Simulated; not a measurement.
A made-up structure of C4H3B, singlet:

```json
{"atom": "B1", "x (Å)": "-3.0344", "y (Å)": "-2.1723", "z (Å)": "-0.2022"}
{"atom": "C2", "x (Å)": "-1.8974", "y (Å)": "-1.4427", "z (Å)": "-0.6596"}
{"atom": "C3", "x (Å)": "-0.8938", "y (Å)": "-0.6757", "z (Å)": "-0.2786"}
{"atom": "C4", "x (Å)": "0.0746", "y (Å)": "0.0459", "z (Å)": "-0.0151"}
{"atom": "C5", "x (Å)": "1.2014", "y (Å)": "0.8885", "z (Å)": "0.2586"}
{"atom": "H6", "x (Å)": "0.9079", "y (Å)": "1.8536", "z (Å)": "0.6825"}
{"atom": "H7", "x (Å)": "-1.7304", "y (Å)": "-1.8701", "z (Å)": "-1.6151"}
{"atom": "H8", "x (Å)": "1.7051", "y (Å)": "1.0975", "z (Å)": "-0.6945"}
```

It is relaxed with PBE-D4/def2-SVP and then PBE0-D4/def2-TZVP. Atoms count as bonded within 1.22 times the sum of their covalent radii (H–H: 0.88 Å). The end point is not checked to be a true minimum.

Question: Does its bonding change? (A judgement: the text doesn't fix the answer.)

Answer: By the calculation: Yes. Formed: B1–C3, B1–C4; broken: none.

Where it ends: The first stage lowers the energy by 3.32 eV in 26 steps. It ends as C₄H₃B ([CH2][C]1[B]2[CH][C]21):
B1  (-1.563, -0.756, 0.179)
C2  (-1.695, -1.630, -0.979)
C3  (-0.559, -0.924, -1.158)
C4  (-0.293, 0.004, -0.064)
C5  (0.632, 0.890, 0.252)
H6  (0.562, 1.455, 1.172)
H7  (-2.230, -2.384, -1.525)
H8  (1.479, 1.068, -0.401)
(Å)

Labels in which every atom is bracketed show which atoms are joined, not bond orders.

For scale, one of the runs: PBE0-D4/def2-TZVP relaxation, 173 basis functions, launched by `dft run in.yaml --threads 2 --pin off --events-out ev --progress --plain --max-ram 4352MiB`. Hardware: 2 CPU threads of an Arm Neoverse V1, shared host. Wall time about 25 s.
